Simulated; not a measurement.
A set of 12 reactions (ligand exchange), with CCSD(T)/CBS values in kJ/mol:

```tsv
reaction	ΔE
`C#[C][GeH2][SbH2]` + HI → `[SbH2][I]` + `C#[C][GeH3]`	-39.2
`CC[SiH2]O` + `BN` → `BN[SiH2]O` + `CC`	-65.1
`O=C=NB(F)Cl` + H₂Se → `FB(Cl)[SeH]` + `N=C=O`	39.0
`N[SiH2][SiH2]F` + `N=CF` → `F/C=N/[SiH2]F` + `N[SiH3]`	-79.3
`C[B](F)[SnH3]` + `[AlH2][SH]` → `[AlH2][S][SnH3]` + `CBF`	-83.9
`C=C[Si](F)(Cl)Cl` + `N[SiH2]F` → `F[SiH2]N[Si](F)(Cl)Cl` + `C=C`	-60.1
`BCBO` + CH₃NH₂ → `CNBO` + `BC`	-104.7
`[CH3][Al]([F])[S][SiH3]` + `NC(N)S` → `NC(S)N[SiH3]` + `[CH3][Al]([F])[SH]`	12.1
`O[Si@H](Cl)C[Si@@H](O)F` + CH₃OH → `CO[SiH](O)Cl` + `C[SiH](O)F`	-94.5
`[CH3][Al]([F])[S][SiH3]` + `NN` → `NN[SiH3]` + `[CH3][Al]([F])[SH]`	22.3
`B[NH][AlH2]` + `O[SiH2][GeH2][F]` → `BO[SiH2][GeH2][F]` + `[NH2][AlH2]`	-7.4
`C[CH2][AlH][AlH][SiH3]` + `C[SiH](O)S` → `C[SiH](S)O[SiH3]` + `C[CH2][AlH][AlH2]`	-91.0
```

Isolated molecules relaxed with PBE0-D4/def2-TZVP; ΔE leaves out vibrations. CBS: MP2 limit from def2 TZ/QZ plus the TZ coupled-cluster correction, frozen cores. This one scheme is used for every species. Functionals use def2-TZVPP. B3LYP here is the variant with VWN-RPA as its local correlation; programs differ in this. Elements past krypton have def2 core potentials. For Ge, I, Sb, Se, Sn outer-core shells are correlated without core-valence functions, which leaves a few kJ/mol of doubt a bond. Scalar relativity is left out up to krypton. Each species was taken in one conformer, which may not be the lowest.

(1) Give the mean, mean absolute and largest difference (level minus CCSD(T)/CBS, kJ/mol) for: PBE-D4, r2SCAN-D4, B3LYP-D4, ωB97X-V, ωB97M-V, B2PLYP, r2SCAN, B3LYP, MP2/def2-TZVPP, CCSD(T)/def2-TZVPP, HF/def2-QZVPP, MP2/def2-QZVPP, SCS-MP2/def2-QZVPP, HF/CBS(def2). (Best estimate.)

The largest T1 diagnostic in the set is 0.018, for `N=C=O` (customary mark 0.02).

CCSD(T)/CBS is a level of theory with its own doubt, and the functionals carry their triple-zeta basis error, so these figures describe this set and don't rank the functionals.

Results:

(1) Computed: 
| level | mean | mean absolute | largest |
| --- | --- | --- | --- |
| PBE-D4 | 8.5 | 9.1 | 27.8 |
| r2SCAN-D4 | 2.1 | 2.7 | 8.6 |
| B3LYP-D4 | -0.6 | 3.0 | 8.0 |
| ωB97X-V | 0.9 | 1.8 | 4.8 |
| ωB97M-V | 0.4 | 2.8 | 6.2 |
| B2PLYP | -2.0 | 3.9 | -8.1 |
| r2SCAN | 1.9 | 2.9 | 9.7 |
| B3LYP | -1.2 | 5.2 | -10.2 |
| MP2/def2-TZVPP | -1.5 | 3.1 | -11.2 |
| CCSD(T)/def2-TZVPP | 1.0 | 2.5 | 10.2 |
| HF/def2-QZVPP | -11.1 | 15.2 | -28.0 |
| MP2/def2-QZVPP | -2.4 | 2.9 | -11.1 |
| SCS-MP2/def2-QZVPP | -4.2 | 4.7 | -13.7 |
| HF/CBS(def2) | -11.2 | 15.3 | -28.3 |

Wall times of runs on species here (2 to 15 atoms): PBE-D4/def2-TZVPP single point (46 runs), 0.4 to 8.5 s each on 2 to 4 threads, plus one NVIDIA H100 GPU for one of the runs; B97M-V/def2-TZVPP single point (38 runs), 0.9 to 24 s each on 2 to 4 threads; MP2/def2-QZVPP single point (31 runs), 3.5 to 42 s each on 2 to 4 threads, plus one NVIDIA H100 GPU for 3 of the runs; PBE0-D4/def2-TZVP vibrational analysis (38 runs), 3.6 s to 4.2 min each on 2 to 4 threads, plus one NVIDIA H100 GPU for one of the runs. They ran on various AMD EPYC, Arm Neoverse and Intel Xeon processors (where recorded). Some hosts and some GPUs were shared, so the times are rough. The program was a development build.
